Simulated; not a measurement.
A short molecular-dynamics run on `C=C(Br)CO`.

```yaml
crystal:
  periodic: [false, false, false]
  atoms:
    - {symbol: C, position_ang: [-0.989775, 0.544715, 1.188215]}
    - {symbol: C, position_ang: [0.082461, 0.252205, 0.475241]}
    - {symbol: Br, position_ang: [1.757233, 1.061045, 0.878012]}
    - {symbol: C, position_ang: [0.151205, -0.706964, -0.670585]}
    - {symbol: O, position_ang: [0.590820, -0.122396, -1.868981]}
    - {symbol: H, position_ang: [-0.967156, 1.228428, 2.026047]}
    - {symbol: H, position_ang: [-1.937416, 0.083880, 0.930789]}
    - {symbol: H, position_ang: [-0.855869, -1.086741, -0.857311]}
    - {symbol: H, position_ang: [0.786681, -1.557291, -0.384756]}
    - {symbol: H, position_ang: [1.464816, 0.251821, -1.713773]}
basis:
  gaussian: {orbitals: "6-31G*"}
hamiltonian: {xc: {name: PBE}, dispersion: d3bjatm}
md: {timestep: 1 fs, n_steps: 50, ensemble: nvt_langevin, temperature: 500, initial_velocities: maxwell_boltzmann, friction: 0.01, seed: 727}
```

```sh
$ dft run in.yaml --threads 4 --pin off --events-out ev --progress --plain --max-ram 10444MiB
```

| step | time (fs) | potential energy (eV) | kinetic (eV) | T (K) | conserved (eV) |
| --- | --- | --- | --- | --- | --- |
| 0 | 0.0 | -75259.9245 | 0.5817 | 450 | – |
| 1 | 1.0 | -75259.8786 | 0.5540 | 429 | – |
| 2 | 2.0 | -75259.7784 | 0.4441 | 344 | – |
| 3 | 3.0 | -75259.7023 | 0.3698 | 286 | – |
| 4 | 4.0 | -75259.6825 | 0.3632 | 281 | – |
| 5 | 5.0 | -75259.6946 | 0.3401 | 263 | – |
| 6 | 6.0 | -75259.7058 | 0.3279 | 254 | – |
| 7 | 7.0 | -75259.6836 | 0.2862 | 221 | – |
| 8 | 8.0 | -75259.6476 | 0.2175 | 168 | – |
| 9 | 9.0 | -75259.6502 | 0.2231 | 173 | – |
| 10 | 10.0 | -75259.6780 | 0.2413 | 187 | – |
| 11 | 11.0 | -75259.7028 | 0.2635 | 204 | – |
| 12 | 12.0 | -75259.7205 | 0.2667 | 206 | – |
| 13 | 13.0 | -75259.7186 | 0.2604 | 201 | – |
| 14 | 14.0 | -75259.7002 | 0.2051 | 159 | – |
| 15 | 15.0 | -75259.7123 | 0.2303 | 178 | – |
| 16 | 16.0 | -75259.7664 | 0.2554 | 198 | – |
| 17 | 17.0 | -75259.8306 | 0.3072 | 238 | – |
| 18 | 18.0 | -75259.8427 | 0.3685 | 285 | – |
| 19 | 19.0 | -75259.7912 | 0.3456 | 267 | – |
| 20 | 20.0 | -75259.7645 | 0.3186 | 246 | – |
| 21 | 21.0 | -75259.8151 | 0.3830 | 296 | – |
| 22 | 22.0 | -75259.8606 | 0.4517 | 349 | – |
| 23 | 23.0 | -75259.8232 | 0.4257 | 329 | – |
| 24 | 24.0 | -75259.7226 | 0.3599 | 278 | – |
| 25 | 25.0 | -75259.6371 | 0.2748 | 213 | – |
| 26 | 26.0 | -75259.6277 | 0.2563 | 198 | – |
| 27 | 27.0 | -75259.6656 | 0.2724 | 211 | – |
| 28 | 28.0 | -75259.6828 | 0.3160 | 244 | – |
| 29 | 29.0 | -75259.6500 | 0.2671 | 207 | – |
| 30 | 30.0 | -75259.6054 | 0.2698 | 209 | – |
| 31 | 31.0 | -75259.5800 | 0.2415 | 187 | – |
| 32 | 32.0 | -75259.5936 | 0.2727 | 211 | – |
| 33 | 33.0 | -75259.6426 | 0.3200 | 248 | – |
| 34 | 34.0 | -75259.6664 | 0.3460 | 268 | – |
| 35 | 35.0 | -75259.6444 | 0.3762 | 291 | – |
| 36 | 36.0 | -75259.6106 | 0.3275 | 253 | – |
| 37 | 37.0 | -75259.5856 | 0.3391 | 262 | – |
| 38 | 38.0 | -75259.5980 | 0.3777 | 292 | – |
| 39 | 39.0 | -75259.6590 | 0.4941 | 382 | – |
| 40 | 40.0 | -75259.7010 | 0.5534 | 428 | – |
| 41 | 41.0 | -75259.6474 | 0.4892 | 378 | – |
| 42 | 42.0 | -75259.5710 | 0.4832 | 374 | – |
| 43 | 43.0 | -75259.5953 | 0.5217 | 404 | – |
| 44 | 44.0 | -75259.6514 | 0.5701 | 441 | – |
| 45 | 45.0 | -75259.6523 | 0.5165 | 400 | – |
| 46 | 46.0 | -75259.5967 | 0.4726 | 366 | – |
| 47 | 47.0 | -75259.5123 | 0.4080 | 316 | – |
| 48 | 48.0 | -75259.4825 | 0.3396 | 263 | – |
| 49 | 49.0 | -75259.5631 | 0.4068 | 315 | – |
| 50 | 50.0 | -75259.6364 | 0.4886 | 378 | – |

Velocities are drawn at the set temperature; a run this short doesn't reach equilibrium.

Frames (Å, forces in eV/Å):

```xyz
10
time=0.0 fs
C    -0.990    0.545    1.188   -0.545    0.190    0.408
C     0.082    0.252    0.475    0.317   -0.237   -0.306
Br    1.757    1.061    0.878    0.529    0.256    0.126
C     0.151   -0.707   -0.671    0.174    0.016    0.032
O     0.591   -0.122   -1.869   -0.713   -0.059   -0.784
H    -0.967    1.228    2.026   -0.050    0.238    0.302
H    -1.937    0.084    0.931   -0.341   -0.143   -0.063
H    -0.856   -1.087   -0.857   -0.334   -0.144   -0.083
H     0.787   -1.557   -0.385    0.202   -0.369    0.156
H     1.465    0.252   -1.714    0.761    0.252    0.212
10
time=3.0 fs
C    -0.979    0.545    1.178   -2.975    0.422    2.430
C     0.087    0.261    0.484    1.010   -0.950   -1.267
Br    1.751    1.065    0.880    0.770    0.295    0.188
C     0.145   -0.723   -0.689   -0.197    0.003    0.479
O     0.614   -0.129   -1.864   -0.779    0.013   -1.009
H    -1.019    1.160    2.167    0.109   -0.865   -1.880
H    -1.940    0.028    0.849    0.935    0.680    0.543
H    -0.911   -1.072   -0.892    0.886   -0.013    0.194
H     0.840   -1.564   -0.417   -0.641    0.016    0.200
H     1.437    0.311   -1.631    0.883    0.398    0.122
10
time=6.0 fs
C    -0.992    0.551    1.179   -1.171   -0.474    0.959
C     0.090    0.261    0.485    0.388   -0.929   -0.994
Br    1.744    1.072    0.881    0.840    0.257    0.197
C     0.138   -0.735   -0.703    0.664    0.535    0.885
O     0.635   -0.130   -1.862    1.335    1.203   -0.244
H    -1.055    1.047    2.165    0.100    0.189   -0.651
H    -1.874    0.022    0.804   -0.376    0.142    0.298
H    -0.901   -1.048   -0.912    0.202   -0.310    0.072
H     0.834   -1.587   -0.429   -0.838    0.162    0.196
H     1.464    0.374   -1.540   -1.141   -0.777   -0.718
10
time=9.0 fs
C    -1.014    0.550    1.181    0.992   -1.087   -0.932
C     0.087    0.252    0.487   -0.340   -0.627   -0.593
Br    1.739    1.078    0.882    0.756    0.185    0.216
C     0.139   -0.743   -0.715    0.697    1.458    0.970
O     0.661   -0.125   -1.864   -0.095    0.114   -0.426
H    -1.075    0.980    2.140   -0.029    1.119    1.112
H    -1.839    0.024    0.784   -1.626   -0.523   -0.152
H    -0.872   -1.052   -0.927   -0.692   -0.417   -0.134
H     0.777   -1.592   -0.423   -0.082   -0.414    0.268
H     1.419    0.376   -1.505    0.418    0.190   -0.329
10
time=12.0 fs
C    -1.031    0.537    1.175   -0.584   -1.066    0.313
C     0.081    0.244    0.490   -0.527   -0.642   -0.752
Br    1.734    1.082    0.883    0.608    0.143    0.247
C     0.145   -0.741   -0.723   -0.362    0.884    0.856
O     0.683   -0.119   -1.870   -0.815   -0.714   -0.259
H    -1.079    1.004    2.188   -0.002    0.080   -0.955
H    -1.924   -0.004    0.765    0.308    0.565    0.647
H    -0.888   -1.059   -0.949    0.041    0.008   -0.018
H     0.715   -1.637   -0.396    0.111   -0.008   -0.034
H     1.411    0.373   -1.489    1.222    0.750   -0.045
10
time=15.0 fs
C    -1.053    0.526    1.165   -0.380   -0.721    0.691
C     0.074    0.235    0.487   -0.873   -0.483   -0.600
Br    1.730    1.086    0.885    0.405    0.094    0.246
C     0.151   -0.729   -0.722   -0.841   -0.361    0.656
O     0.701   -0.118   -1.876    0.989    0.411    0.884
H    -1.073    1.039    2.176   -0.063   -0.250   -1.350
H    -1.988    0.003    0.792    0.796    0.641    0.573
H    -0.911   -1.069   -0.953    0.859    0.473    0.048
H     0.675   -1.690   -0.382   -0.041    0.867   -0.329
H     1.483    0.406   -1.490   -0.851   -0.671   -0.820
10
time=18.0 fs
C    -1.076    0.516    1.156    1.715   -0.292    0.000
C     0.057    0.226    0.485   -0.691   -0.160   -0.530
Br    1.727    1.088    0.889    0.096   -0.006    0.241
C     0.152   -0.717   -0.718   -0.305    0.335    0.320
O     0.726   -0.118   -1.878   -0.295   -0.348    0.369
H    -1.060    1.046    2.092   -0.093    0.597    0.367
H    -1.983    0.049    0.856   -1.012   -0.484   -0.350
H    -0.882   -1.038   -0.947   -0.016    0.257   -0.267
H     0.638   -1.663   -0.392    0.471    0.145   -0.068
H     1.499    0.385   -1.545    0.129   -0.043   -0.083
10
time=21.0 fs
C    -1.089    0.506    1.148    1.069   -0.356   -0.182
C     0.037    0.212    0.478   -0.351    0.307   -0.342
Br    1.724    1.090    0.893   -0.216   -0.123    0.189
C     0.147   -0.701   -0.710    0.247    0.945   -0.480
O     0.748   -0.124   -1.880   -1.544   -0.970   -0.063
H    -1.040    1.097    2.032   -0.065    0.775    0.836
H    -2.048    0.069    0.919   -0.393   -0.340   -0.390
H    -0.860   -0.981   -0.983   -0.803   -0.066   -0.350
H     0.607   -1.628   -0.401    0.852   -0.760    0.217
H     1.524    0.356   -1.609    1.204    0.588    0.563
10
time=24.0 fs
C    -1.097    0.499    1.143   -0.945    0.730    1.375
C     0.013    0.200    0.465    0.134    0.885   -0.031
Br    1.723    1.090    0.896   -0.471   -0.235    0.103
C     0.143   -0.679   -0.708    0.089   -1.058   -1.261
O     0.764   -0.132   -1.884    1.026    0.770    0.589
H    -1.019    1.211    2.018   -0.234   -0.755   -0.809
H    -2.143    0.082    0.945    1.485    0.345   -0.055
H    -0.894   -0.936   -1.065    0.575   -0.030    0.357
H     0.652   -1.630   -0.376   -0.178    0.334   -0.253
H     1.631    0.356   -1.637   -1.481   -0.986   -0.014
10
time=27.0 fs
C    -1.111    0.495    1.147    0.311    1.543    1.197
C    -0.006    0.198    0.451    0.063    1.277    0.430
Br    1.723    1.089    0.901   -0.649   -0.304    0.024
C     0.143   -0.665   -0.717    0.097   -1.770   -1.564
O     0.780   -0.139   -1.889   -0.050    0.359    0.153
H    -0.995    1.288    1.960   -0.410   -1.175   -0.768
H    -2.138    0.123    0.948    0.644   -0.029   -0.138
H    -0.900   -0.902   -1.125    1.008   -0.194    0.747
H     0.698   -1.610   -0.369   -0.722    0.581   -0.417
H     1.633    0.304   -1.662   -0.291   -0.288    0.336
10
time=30.0 fs
C    -1.129    0.500    1.156    2.935    0.349   -1.043
C    -0.014    0.205    0.442   -0.422    1.302    0.629
Br    1.721    1.086    0.904   -0.726   -0.289   -0.015
C     0.149   -0.660   -0.739    0.447   -0.654   -0.638
O     0.793   -0.148   -1.891   -1.389   -0.107   -0.630
H    -1.003    1.297    1.839   -0.220    0.727    1.377
H    -2.093    0.154    0.936   -1.531   -0.816   -0.523
H    -0.848   -0.874   -1.132   -0.380   -0.618    0.271
H     0.694   -1.555   -0.386   -0.231   -0.515   -0.075
H     1.617    0.251   -1.647    1.519    0.621    0.647
10
time=33.0 fs
C    -1.138    0.508    1.157    0.955   -0.296   -1.609
C    -0.023    0.223    0.443   -0.146    0.803    0.017
Br    1.719    1.084    0.905   -0.695   -0.196   -0.006
C     0.159   -0.658   -0.763    0.070   -0.029    0.642
O     0.799   -0.161   -1.897    1.628    1.383   -0.007
H    -1.034    1.342    1.806   -0.322    0.572    1.317
H    -2.139    0.122    0.890    0.464    0.027    0.067
H    -0.832   -0.892   -1.099   -1.016   -0.590   -0.222
H     0.664   -1.541   -0.394    0.292   -1.061    0.198
H     1.687    0.234   -1.590   -1.229   -0.613   -0.397
10
time=36.0 fs
C    -1.144    0.518    1.157   -0.002    1.607    0.077
C    -0.030    0.251    0.443    0.259    0.260   -0.488
Br    1.717    1.081    0.906   -0.636   -0.090    0.010
C     0.170   -0.656   -0.780   -1.646   -1.720    1.483
O     0.813   -0.169   -1.899    0.807    0.914   -0.074
H    -1.082    1.429    1.887   -0.427   -1.980   -0.854
H    -2.154    0.078    0.851    1.287    0.570    0.452
H    -0.877   -0.979   -1.072    0.728    0.292   -0.037
H     0.652   -1.596   -0.381   -0.010    0.303   -0.194
H     1.678    0.184   -1.555   -0.361   -0.154   -0.375
10
time=39.0 fs
C    -1.147    0.542    1.158    0.836    0.861   -0.457
C    -0.039    0.278    0.429    0.582    0.000   -0.275
Br    1.714    1.076    0.907   -0.565    0.010    0.001
C     0.177   -0.664   -0.782   -1.841   -2.152    1.880
O     0.831   -0.176   -1.897   -1.264   -0.084   -0.486
H    -1.164    1.382    1.906   -0.029   -1.080   -0.382
H    -2.081    0.064    0.842   -0.068    0.106    0.125
H    -0.861   -1.032   -1.033    0.521    0.588   -0.391
H     0.618   -1.655   -0.379    0.119    1.095   -0.257
H     1.658    0.116   -1.535    1.709    0.656    0.241
10
time=42.0 fs
C    -1.142    0.569    1.158    1.586   -1.322   -2.569
C    -0.049    0.312    0.408    0.952   -0.188    0.315
Br    1.711    1.073    0.910   -0.472    0.082   -0.051
C     0.176   -0.682   -0.764   -0.305   -0.134    1.324
O     0.841   -0.176   -1.895    1.313    0.377    1.031
H    -1.266    1.268    1.911    0.163    1.471    1.826
H    -2.006    0.053    0.829   -1.323   -0.580   -0.341
H    -0.801   -1.041   -1.008   -1.356    0.125   -0.966
H     0.589   -1.649   -0.387    0.715    0.436    0.267
H     1.755    0.076   -1.508   -1.272   -0.267   -0.837
10
time=45.0 fs
C    -1.125    0.585    1.150   -1.306   -0.546   -0.575
C    -0.048    0.350    0.387    1.267   -0.520    0.604
Br    1.709    1.072    0.914   -0.289    0.182   -0.056
C     0.176   -0.698   -0.734   -1.569    0.862   -0.547
O     0.859   -0.177   -1.890    0.769   -0.174    1.342
H    -1.359    1.241    2.030    0.881   -0.420   -0.781
H    -2.012    0.005    0.785    0.287    0.450    0.284
H    -0.848   -1.035   -1.053    0.422    0.445   -0.181
H     0.609   -1.629   -0.360    0.673   -0.103    0.486
H     1.788    0.024   -1.533   -1.135   -0.176   -0.577
10
time=48.0 fs
C    -1.117    0.596    1.136   -2.227   -0.471    0.211
C    -0.039    0.382    0.375    1.087   -0.869    0.675
Br    1.706    1.072    0.917   -0.125    0.261   -0.021
C     0.170   -0.708   -0.707   -1.373    1.089   -1.464
O     0.880   -0.179   -1.877   -2.893   -1.028    0.320
H    -1.377    1.203    2.085    1.108   -0.692   -1.609
H    -2.017    0.002    0.756    0.787    0.750    0.460
H    -0.884   -0.995   -1.114    1.547    0.221    0.651
H     0.683   -1.609   -0.291   -0.196    0.335    0.034
H     1.758   -0.036   -1.585    2.286    0.404    0.743
10
time=50.0 fs
C    -1.117    0.602    1.130   -0.833   -0.708   -0.737
C    -0.031    0.402    0.371    0.713   -1.146    0.715
Br    1.703    1.073    0.919   -0.011    0.311    0.014
C     0.164   -0.714   -0.696    0.182    1.745   -1.088
O     0.886   -0.182   -1.865   -0.596   -0.667    0.753
H    -1.346    1.153    2.048    0.728    0.318   -0.188
H    -1.989    0.040    0.761   -0.123    0.081    0.014
H    -0.844   -0.963   -1.124    0.617   -0.249    0.490
H     0.717   -1.583   -0.247   -0.545    0.348   -0.157
H     1.822   -0.055   -1.598   -0.132   -0.033    0.184
```

It took 55 s on 4 threads of an Arm Neoverse V2 on a shared host, with 0.52 GiB of host memory at the peak.
